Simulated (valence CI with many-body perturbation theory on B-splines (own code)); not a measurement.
Cn X: E2, M1 decay

Level of theory: relativistic CI+MBPT: three valence electrons over a frozen Dirac-Fock core [Rn] 5f14, radial functions for each j: 9 s, 9 p, 10 d, 8 f, 5 g, 3 h, 1 i, with the one-electron correlation potential Σ1 (screened to all orders), the two-electron term Σ2, the three-electron term Σ3, Breit, model QED; selected single and double excitations, second order for the rest, scaled by the run's own slope (own B-spline code, finite nucleus).

No measured spectrum was set against this ion. As an estimate, terms of the open shell hold to 2 to 4 % of their energy, and close levels can change places. Core correlation moves these levels by up to 14000 cm⁻¹, and in measured spectra 5 to 20 % of such shifts remained as error; rates that hang on mixing are uncertain with them. The list stops below the first excitations out of the core. The start configuration was taken from a lighter ion of the sequence.

Lines 51 to 100 of 120 in falling wavelength, among levels below 38.879 eV, chosen from the decays that carry over 1 % of a level's rate. Wavelengths and rates use the calculated energies, so an error of 2000 cm⁻¹ moves a line at 182.9 nm by 3.7 % and its rate by three times that or more. Electric multipoles are in the length gauge, E1 and E2 with the static RPA response of the core. S is in atomic units (e²a₀⁴ for E2 and M2, e²a₀⁶ for E3), for M1 in squared Bohr magnetons. Weak lines are less certain than strong ones. Lines between different terms over intervals too small for the method are left out, as are lines whose strength nearly cancels.

Levels are named by their leading jj configuration (3d3/2^4 stands for four electrons in 3d with j = 3/2), which in mixed levels can hold well under half, so a name can repeat and another be missing. Letters in brackets count levels of one name in rising energy.

| λ vac (nm) | Upper | Lower | Type | A (s⁻¹) | S (a.u.) |
| --- | --- | --- | --- | --- | --- |
| 189.2 | (6d5/2^3) J=5/2 | (6d3/2 6d5/2^2) J=5/2 [a] | M1 | 7.82e+02 | 1.18e+00 |
| 182.9 | (6d3/2 6d5/2^2) J=5/2 [a] | (6d3/2^2 6d5/2) J=5/2 [a] | M1 | 9.86e+01 | 1.34e-01 |
| 170.3 | (6d5/2^3) J=5/2 | (6d3/2 6d5/2^2) J=3/2 [a] | M1 | 9.11e+02 | 1.00e+00 |
| 167.1 | (6d3/2 6d5/2^2) J=5/2 [b] | (6d3/2^2 6d5/2) J=5/2 [a] | M1 | 4.74e+01 | 4.92e-02 |
| 161.7 | (6d3/2^2 6d5/2) J=5/2 [b] | (6d3/2^3) J=3/2 | M1 | 9.77e+01 | 9.18e-02 |
| 161.7 | (6d3/2^2 6d5/2) J=5/2 [b] | (6d3/2^3) J=3/2 | E2 | 8.37e+00 | 4.95e-01 |
| 161.1 | (6d3/2 6d5/2^2) J=7/2 [b] | (6d3/2^2 6d5/2) J=5/2 [a] | M1 | 5.24e+01 | 6.50e-02 |
| 161.1 | (6d3/2 6d5/2^2) J=7/2 [b] | (6d3/2^2 6d5/2) J=5/2 [a] | E2 | 6.12e+00 | 4.74e-01 |
| 149.9 | (6d5/2^3) J=5/2 | (6d3/2 6d5/2^2) J=7/2 [a] | M1 | 4.67e+02 | 3.50e-01 |
| 149.3 | (6d3/2 6d5/2^2) J=3/2 [b] | (6d3/2^2 6d5/2) J=1/2 | M1 | 2.05e+01 | 1.01e-02 |
| 147.4 | (6d3/2 6d5/2^2) J=3/2 [b] | (6d3/2^2 6d5/2) J=7/2 | E2 | 4.79e+01 | 1.19e+00 |
| 139.9 | (6d3/2 6d5/2^2) J=3/2 [b] | (6d3/2^2 6d5/2) J=3/2 | M1 | 1.84e+02 | 7.46e-02 |
| 129.5 | (6d5/2^3) J=5/2 | (6d3/2^2 6d5/2) J=5/2 [b] | M1 | 8.18e+01 | 3.95e-02 |
| 129.4 | (6d3/2 6d5/2^2) J=3/2 [b] | (6d3/2^2 6d5/2) J=5/2 [a] | M1 | 3.30e+02 | 1.06e-01 |
| 124.4 | (6d3/2 6d5/2^2) J=3/2 [a] | (6d3/2^3) J=3/2 | M1 | 2.36e+01 | 6.76e-03 |
| 116.0 | (6d3/2 6d5/2^2) J=5/2 [a] | (6d3/2^3) J=3/2 | M1 | 1.88e+01 | 6.51e-03 |
| 113.1 | (6d5/2^3) J=3/2 | (6d3/2^2 6d5/2) J=7/2 | E2 | 2.28e+01 | 1.51e-01 |
| 112.6 | (6d3/2 6d5/2 7s) J=7/2 [a] | (6d3/2 6d5/2^2) J=11/2 | E2 | 1.34e+02 | 1.73e+00 |
| 109.5 | (6d3/2 6d5/2^2) J=5/2 [b] | (6d3/2^3) J=3/2 | E2 | 4.59e+01 | 3.87e-01 |
| 106.5 | (6d3/2 6d5/2 7s) J=5/2 [a] | (6d3/2 6d5/2^2) J=5/2 [a] | E2 | 2.88e+02 | 2.12e+00 |
| 105.6 | (6d3/2 6d5/2 7s) J=9/2 | (6d3/2 6d5/2^2) J=7/2 [b] | E2 | 1.58e+02 | 1.85e+00 |
| 105.2 | (6d3/2^2 7s) J=3/2 | (6d3/2^2 6d5/2) J=1/2 | E2 | 3.76e+02 | 1.73e+00 |
| 104.3 | (6d3/2^2 7s) J=3/2 | (6d3/2^2 6d5/2) J=7/2 | E2 | 4.65e+02 | 2.05e+00 |
| 103.3 | (6d5/2^3) J=5/2 | (6d3/2^2 6d5/2) J=9/2 | E2 | 7.30e+01 | 4.60e-01 |
| 101.6 | (6d3/2 6d5/2 7s) J=7/2 [a] | (6d3/2 6d5/2^2) J=9/2 | E2 | 7.78e+02 | 6.03e+00 |
| 101.4 | (6d3/2^2 7s) J=1/2 | (6d3/2^2 6d5/2) J=5/2 [b] | E2 | 2.22e+03 | 4.26e+00 |
| 101.3 | (6d3/2 6d5/2 7s) J=5/2 [a] | (6d3/2 6d5/2^2) J=1/2 | E2 | 1.72e+02 | 9.85e-01 |
| 101.1 | (6d3/2 6d5/2 7s) J=3/2 [a] | (6d3/2 6d5/2^2) J=5/2 [a] | E2 | 1.12e+03 | 4.21e+00 |
| 100.4 | (6d3/2^2 7s) J=3/2 | (6d3/2^2 6d5/2) J=3/2 | E2 | 8.60e+02 | 3.14e+00 |
| 100.3 | (6d3/2 6d5/2 7s) J=5/2 [a] | (6d3/2 6d5/2^2) J=3/2 [a] | E2 | 4.15e+02 | 2.26e+00 |
| 99.14 | (6d3/2^2 7s) J=5/2 | (6d3/2^2 6d5/2) J=9/2 | E2 | 1.63e+03 | 8.37e+00 |
| 97.87 | (6d3/2^2 7s) J=5/2 | (6d3/2^2 6d5/2) J=7/2 | E2 | 1.02e+03 | 4.92e+00 |
| 97.76 | (6d3/2 6d5/2 7s) J=9/2 | (6d3/2 6d5/2^2) J=11/2 | E2 | 1.33e+03 | 1.06e+01 |
| 97.55 | (6d3/2 6d5/2 7s) J=7/2 [a] | (6d3/2 6d5/2^2) J=7/2 [a] | E2 | 6.64e+02 | 4.19e+00 |
| 96.41 | (6d3/2 6d5/2 7s) J=3/2 [a] | (6d3/2 6d5/2^2) J=1/2 | E2 | 2.36e+02 | 7.02e-01 |
| 95.45 | (6d3/2 6d5/2 7s) J=3/2 [a] | (6d3/2 6d5/2^2) J=3/2 [a] | E2 | 2.82e+02 | 7.98e-01 |
| 94.92 | (6d3/2^2 7s) J=3/2 | (6d3/2^2 6d5/2) J=5/2 [a] | E2 | 1.48e+03 | 4.09e+00 |
| 94.50 | (6d3/2^2 7s) J=5/2 | (6d3/2^2 6d5/2) J=3/2 | E2 | 2.08e+02 | 8.41e-01 |
| 92.84 | (6d3/2 6d5/2 7s) J=5/2 [a] | (6d3/2 6d5/2^2) J=7/2 [a] | E2 | 1.87e+03 | 6.91e+00 |
| 89.60 | (6d3/2^2 7s) J=5/2 | (6d3/2^2 6d5/2) J=5/2 [a] | E2 | 9.52e+02 | 2.94e+00 |
| 89.40 | (6d3/2 6d5/2 7s) J=9/2 | (6d3/2 6d5/2^2) J=9/2 | E2 | 9.45e+02 | 4.82e+00 |
| 88.68 | (6d3/2 6d5/2 7s) J=3/2 [a] | (6d3/2 6d5/2^2) J=7/2 [a] | E2 | 1.91e+02 | 3.75e-01 |
| 88.62 | (6d3/2 6d5/2 7s) J=5/2 [b] | (6d3/2 6d5/2^2) J=9/2 | E2 | 3.65e+03 | 1.07e+01 |
| 88.48 | (6d3/2 6d5/2 7s) J=7/2 [a] | (6d3/2^2 6d5/2) J=5/2 [b] | E2 | 2.00e+02 | 7.74e-01 |
| 84.58 | (6d3/2 6d5/2 7s) J=5/2 [a] | (6d3/2^2 6d5/2) J=5/2 [b] | E2 | 2.15e+02 | 4.98e-01 |
| 81.12 | (6d3/2 6d5/2 7s) J=3/2 [a] | (6d3/2^2 6d5/2) J=5/2 [b] | E2 | 1.31e+03 | 1.65e+00 |
| 79.07 | (6d3/2 6d5/2 7s) J=9/2 | (6d3/2^2 6d5/2) J=5/2 [b] | E2 | 1.63e+03 | 4.50e+00 |
| 77.56 | (6d3/2^2 7s) J=1/2 | (6d3/2^2 6d5/2) J=5/2 [a] | E2 | 2.12e+03 | 1.06e+00 |
| 77.29 | (6d5/2^3) J=3/2 | (6d3/2^3) J=3/2 | E2 | 5.74e+01 | 5.66e-02 |
| 75.42 | (6d3/2 6d5/2 7s) J=7/2 [a] | (6d3/2^2 6d5/2) J=9/2 | E2 | 6.31e+02 | 1.10e+00 |

Cost: the calculation behind this took 2.6 min (wall time) on one thread of Intel Xeon at 2.3 GHz. The host was shared, so the time is rough.
